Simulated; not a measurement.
Results of a calculation; reference values are marked as such.
All-electron atom: the dubnium ion Db3+ in [Hg] 5f14 6p4 6d2 7s2 (not the ground configuration). Code: a radial shooting solver on a logarithmic mesh with Libxc functionals. Model: Dirac Kohn-Sham, B86b exchange with PBE correlation, spin-unpolarised, spherical densities, point nucleus; open shells fill j = l - 1/2 first.

Unscreened Slater integrals over Kohn-Sham orbitals (cm^-1). Large and small components are both included. Empty in this configuration: 6d5/2.

integral          value
F0(7s1/2,7s1/2)   78245
F0(7s1/2,6d3/2)   87172
G2(7s1/2,6d3/2)   29805
F0(7s1/2,5f7/2)   98451
G3(7s1/2,5f7/2)  5638.2
F0(7s1/2,5f5/2)   98696
G3(7s1/2,5f5/2)  5421.1
F0(7s1/2,6d5/2)   85939
G2(7s1/2,6d5/2)   32572
F0(6d3/2,6d3/2)  104700
F2(6d3/2,6d3/2)   56499
F0(6d3/2,5f7/2)  128670
F2(6d3/2,5f7/2)   41814
G3(6d3/2,5f7/2)   15738
G5(6d3/2,5f7/2)   12242
F0(6d3/2,5f5/2)  129120
F2(6d3/2,5f5/2)   40846
G1(6d3/2,5f5/2)   17734
G3(6d3/2,5f5/2)   14715
F0(6d3/2,6d5/2)  102130
F2(6d3/2,6d5/2)   55024
G2(6d3/2,6d5/2)   54827
G4(6d3/2,6d5/2)   36907
F0(5f7/2,5f7/2)  221410
F2(5f7/2,5f7/2)  111360
F4(5f7/2,5f7/2)   73414
F6(5f7/2,5f7/2)   54198
F0(5f7/2,5f5/2)  224250
F2(5f7/2,5f5/2)  112780
F4(5f7/2,5f5/2)   74376
G2(5f7/2,5f5/2)  112520
G4(5f7/2,5f5/2)   74239
G6(5f7/2,5f5/2)   54827
F0(5f7/2,6d5/2)  123320
F2(5f7/2,6d5/2)   38070
F4(5f7/2,6d5/2)   19400
G1(5f7/2,6d5/2)   15975
G3(5f7/2,6d5/2)   13391
G5(5f7/2,6d5/2)   10511
F0(5f5/2,5f5/2)  227200
F2(5f5/2,5f5/2)  114350
F4(5f5/2,5f5/2)   75473
F0(5f5/2,6d5/2)  123730
F2(5f5/2,6d5/2)   37143
F4(5f5/2,6d5/2)   18662
G1(5f5/2,6d5/2)   14597
G3(5f5/2,6d5/2)   12494
G5(5f5/2,6d5/2)  9874.5
F0(6d5/2,6d5/2)   99787
F2(6d5/2,6d5/2)   53924
F4(6d5/2,6d5/2)   36288

Cost: the run behind this needed 0.32 s (wall time) on one thread (processor not recorded).
